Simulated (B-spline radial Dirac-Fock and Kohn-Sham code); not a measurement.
## X-ray scattering factor of Re⁵⁺

System: Re⁵⁺, 1s2 2s2 2p6 3s2 3p6 3d10 4s2 4p6 4d10 4f14 5s2 5p6 5d2, inside a Watson sphere of charge -5 and radius 1.8 Å (a model of the Madelung potential; inside it an electron's potential energy is raised by 40.0 eV).

Level of theory: Dirac-Fock orbitals of the configuration average with a finite nucleus; a B-spline atomic structure program. f₀ is the Fourier transform of the spherical electron density, S the Waller-Hartree incoherent function, and s = sin θ/λ. The electron scattering factor follows from the Mott-Bethe formula f_e = 0.023934 Å⁻¹·(Z − f₀)/s².

```csv
s (Å⁻¹),f₀,S,f_e (Å)
0,70.000,0.000,–
0.05,69.484,0.515,52.804
0.1,68.001,1.925,16.750
0.15,65.723,3.910,9.868
0.2,62.884,6.140,7.250
0.25,59.722,8.401,5.851
0.3,56.446,10.599,4.934
0.35,53.209,12.716,4.257
0.4,50.110,14.752,3.723
0.45,47.201,16.704,3.286
0.5,44.499,18.560,2.920
0.6,39.688,21.940,2.348
0.7,35.556,24.888,1.927
0.8,31.970,27.506,1.609
0.9,28.844,29.898,1.364
1,26.133,32.121,1.170
1.1,23.812,34.204,1.013
1.2,21.852,36.164,0.883
1.4,18.863,39.776,0.685
1.6,16.801,43.013,0.544
1.8,15.291,45.855,0.441
2,14.054,48.284,0.365
2.5,11.316,52.818,0.244
3,8.908,55.919,0.176
3.5,7.100,58.239,0.133
4,5.926,60.070,0.103
5,4.714,62.765,0.067
6,3.968,64.613,0.047
```

f₀ starts at the number of electrons, 70, and has fallen to half at s ≈ 0.72 Å⁻¹. The sum of ⟨r²⟩ over the electrons is 28.28 bohr². For an ion f_e diverges as s goes to zero, because of the net charge.

Values without a named source are computed, but for edge energies of neutral atoms, which are taken from tables.
